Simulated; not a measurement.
Breaking the Al1–H2 bond in AlH5O (SMILES O.[AlH3]) (multiplicity 1 held, fragments rigid). Energies count from the point at 1.590 Å.
Geometry at that point (charge 0, multiplicity 1):
| atom | x (Å) | y (Å) | z (Å) |
|---|---|---|---|
| Al | -0.6979 | 0.3557 | -0.1088 |
| H | -0.9357 | 0.8594 | 1.3803 |
| H | -0.1970 | 1.4363 | -1.1709 |
| H | -1.5082 | -0.8913 | -0.6710 |
| O | 1.0645 | -0.6119 | 0.2251 |
| H | 1.7612 | -0.0706 | 0.6184 |
| H | 1.4368 | -1.0625 | -0.5438 |

Restricted levels (R-, RO-) in cc, def2 and unpolarised 6-31G sets keep to the state of the molecule at rest. U- levels take the lowest unrestricted solution at each point, which mixes spins at long bonds. Curves can end on different states.

Run with an electronic-structure code. Each number belongs to the level named beside it.

**Question.** One of these levels gives 437.9 kJ/mol for the energy at R = 5.087 Å. Which?
A. R-B3LYP/cc-pV(T+d)Z
B. R-PBE/cc-pV(T+d)Z
C. U-PBE/cc-pV(T+d)Z

**Answer.** B, R-PBE/cc-pV(T+d)Z. The others give 357.0 (U-PBE/cc-pV(T+d)Z), 479.7 (R-B3LYP/cc-pV(T+d)Z)

Doubts at one or more of the structures used: a restricted determinant that unrestricted orbitals would lower (R-PBE/cc-pV(T+d)Z, R-B3LYP/cc-pV(T+d)Z); a spin-contaminated determinant (U-PBE/cc-pV(T+d)Z).
